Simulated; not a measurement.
Species: the molybdenum ion Mo3+. Configuration: [Ar] 3d10 4s2 4p5 4d3 4f1 (not the ground configuration). Method: scalar-relativistic Kohn-Sham, HCTH/407, spin-polarised, spherical densities, point nucleus; open shells are filled with parallel spins first (spin-orbit coupling, left out, can overturn this in heavy ions); computed with a radial shooting solver on a logarithmic mesh with Libxc functionals.

Local quantities along the radius. ELF = 1/(1 + alpha^2) is the electron localisation function; alpha = (tau - tau_W)/tau_unif compares the Pauli kinetic energy density with that of the uniform gas (summed over spins). tau is taken from the large components.

r (bohr),ELF,alpha
0.001192,1.000,0.02159
0.001377,1.000,0.02149
0.00159,1.000,0.02151
0.001851,1.000,0.02169
0.002137,1.000,0.02202
0.002468,0.999,0.02253
0.002851,0.999,0.02325
0.003319,0.999,0.02428
0.003833,0.999,0.02556
0.004426,0.999,0.02722
0.005112,0.999,0.02935
0.005951,0.999,0.03228
0.006873,0.999,0.03591
0.007938,0.998,0.04067
0.009167,0.998,0.04702
0.01067,0.997,0.05620
0.01232,0.995,0.06837
0.01423,0.993,0.08568
0.01644,0.988,0.1109
0.01914,0.978,0.1515
0.0221,0.957,0.2114
0.02552,0.915,0.3057
0.02948,0.829,0.4543
0.03404,0.683,0.6805
0.03963,0.496,1.008
0.04577,0.360,1.332
0.05286,0.307,1.501
0.06104,0.340,1.394
0.07107,0.458,1.089
0.08207,0.604,0.8089
0.09478,0.718,0.6268
0.1095,0.769,0.5485
0.1274,0.750,0.5776
0.1472,0.644,0.7434
0.17,0.457,1.091
0.1963,0.308,1.500
0.2285,0.302,1.521
0.2639,0.442,1.123
0.3048,0.632,0.7638
0.352,0.747,0.5813
0.4098,0.778,0.5348
0.4732,0.723,0.6184
0.5465,0.546,0.9112
0.6312,0.291,1.561
0.729,0.190,2.066
0.8486,0.323,1.447
0.9801,0.607,0.8052
1.132,0.749,0.5787
1.307,0.747,0.5820
1.522,0.642,0.7471
1.757,0.452,1.101
2.03,0.235,1.806
2.344,0.091,3.155
2.729,0.034,5.365
3.151,0.020,7.054
3.64,0.017,7.606
4.203,0.015,8.094
4.893,0.010,9.717
5.651,0.006,13.30
6.526,0.002,20.70
7.537,0.001,36.84
8.775,0.000,82.80
10.13,0.000,232.0

On this mesh the ELF has minima near r = 0.053, 0.23, 0.73 bohr, which separate the shells, and maxima near 0.11 (0.77), 0.41 (0.78), 1.1 (0.75).

The calculation behind this took 0.28 s of wall time on one thread (processor not recorded).
